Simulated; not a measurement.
All-electron atom: Cm+ in [Rn] 5f7 7s2.

All-electron calculation, non-relativistic Kohn-Sham, BLYP, spin-unpolarised, spherical densities, point nucleus; relativity is left out, which matters for an element this heavy. Program: a radial shooting solver on a logarithmic mesh with Libxc functionals.

Energy parts (hartree):
| part | energy |
|---|---|
| total | -28397.6388 |
| kinetic | 28393.0749 |
| electron-nucleus | -67331.3605 |
| Hartree | 11007.9769 |
| exchange-correlation | -467.3301 |

Orbitals (lengths in bohr, moments of r in powers of bohr; <r^-3> diverges for s and p1/2):
| orbital | occ. | eigenvalue (hartree) | <r^-3> | <1/r> | <r^2> |
|---|---|---|---|---|---|
| 1s | 2 | -4033.779 | - | 95.44 | 0.0003312 |
| 2s | 2 | -706.0151 | - | 22.67 | 0.005069 |
| 2p | 6 | -684.1185 | 32150 | 22.72 | 0.003717 |
| 3s | 2 | -180.6692 | - | 8.962 | 0.03035 |
| 3p | 6 | -169.8530 | 7345 | 8.930 | 0.02762 |
| 3d | 10 | -149.6341 | 1343 | 8.886 | 0.02081 |
| 4s | 2 | -46.83818 | - | 4.093 | 0.1344 |
| 4p | 6 | -41.76832 | 1936 | 4.019 | 0.1342 |
| 4d | 10 | -32.29193 | 326.9 | 3.876 | 0.1318 |
| 4f | 14 | -19.09919 | 86.24 | 3.655 | 0.1208 |
| 5s | 2 | -10.52497 | - | 1.928 | 0.5544 |
| 5p | 6 | -8.50602 | 480.3 | 1.840 | 0.6004 |
| 5d | 10 | -4.94650 | 68.47 | 1.642 | 0.7344 |
| 6s | 2 | -1.74525 | - | 0.8197 | 2.762 |
| 6p | 6 | -1.17850 | 75.44 | 0.7266 | 3.489 |
| 5f | 7 | -0.84002 | 9.924 | 1.181 | 1.487 |
| 6d | 0 | -0.39118 | 5.542 | 0.4963 | 7.589 |
| 7s | 2 | -0.33179 | - | 0.3130 | 17.55 |
| 7p | 0 | -0.22342 | 8.564 | 0.2591 | 25.50 |

The highest occupied level is 7s at -9.028 eV. The configuration is held as typed, so some empty levels lie below it. The electron density at the nucleus is 6.396e+05 e/bohr^3. Virial ratio -V/T = 2.00016. The density falls to 0.001 e/bohr^3 at r = 5.15 bohr. Summed over all electrons, <r^2> = 88.58 bohr^2, which gives a Langevin (diamagnetic) susceptibility term of -70.2 x 10^-6 cm^3/mol. For comparison, the ionisation energy in NIST's Atomic Spectra Database is 12.4 eV (semi-empirical). In exact Kohn-Sham theory the highest level is minus the ionisation energy, but local and semilocal functionals leave it too shallow, through self-interaction and a potential that decays too fast; potentials with the right tail come closer.

Beside tabulated values, note that spin-unpolarised runs miss the spin-polarisation part of the exchange energy of open shells.

Timing: the run behind this took 0.2 s of wall time on one thread (processor not recorded).
